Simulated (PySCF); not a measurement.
# Spin-rotation constants: Cu(NCMe)Cl, C₂H₃ClCuN

Geometry:
```json
{"atom": "Cu1", "x (Å)": "-0.008", "y (Å)": "0.015", "z (Å)": "-2.614"}
{"atom": "N2", "x (Å)": "-0.009", "y (Å)": "0.006", "z (Å)": "-0.885"}
{"atom": "C3", "x (Å)": "-0.003", "y (Å)": "-0.001", "z (Å)": "0.268"}
{"atom": "C4", "x (Å)": "0.005", "y (Å)": "-0.007", "z (Å)": "1.692"}
{"atom": "H5", "x (Å)": "0.267", "y (Å)": "0.985", "z (Å)": "2.062"}
{"atom": "H6", "x (Å)": "0.738", "y (Å)": "-0.730", "z (Å)": "2.052"}
{"atom": "H7", "x (Å)": "-0.983", "y (Å)": "-0.280", "z (Å)": "2.063"}
{"atom": "Cl8", "x (Å)": "-0.006", "y (Å)": "0.013", "z (Å)": "-4.639"}
```

The calculation used GIAO BLYP/def2-SVP (def2-TZVP on Cu) magnetisability, rotational g tensor and spin-rotation constants, non-relativistic, gas phase in PySCF 2.14.0. Geometry: GFN2-xTB.

Problem. Give the nuclear spin-rotation constants along the inertial axes (H = +C I·J) beside the isotropic shieldings.

Solution. Rotational constants 158.4466, 0.9119, 0.9119 GHz. A star marks the isotopologue with that one atom substituted, in its own axes.
| atom | isotope | Caa (kHz) | Cbb (kHz) | Ccc (kHz) | mean (kHz) | σ (ppm) |
| --- | --- | --- | --- | --- | --- | --- |
| Cu1 | 63Cu | 12.914 | 4.136 | 4.136 | 7.062 | 512.3 |
| N2 | 14N | 1.906 | 0.148 | 0.148 | 0.734 | 69.2 |
| H5 | 1H | -16.161 | -0.051 | -0.051 | -5.421 | 29.7 |
| H6 | 1H | -16.232 | -0.051 | -0.051 | -5.444 | 29.7 |
| H7 | 1H | -16.122 | -0.051 | -0.051 | -5.408 | 29.7 |
| Cl8 | 35Cl | 1.181 | 0.063 | 0.063 | 0.436 | 1062.5 |
| C3 | 13C* | -2.057 | 0.337 | 0.337 | -0.461 | 99.8 |
| C4 | 13C* | 15.447 | 0.096 | 0.096 | 5.213 | 191.2 |

Where two moments of inertia are equal or nearly so, the constants along those axes are given as their average.
For the geometry as given, no vibrational averaging.

Time and hardware: the PySCF run behind this (8 atoms in its input) took 17 s of wall time on one thread of Arm Neoverse V1, with a peak memory of 0.96 GiB. The host was shared with other jobs, which can slow a run.
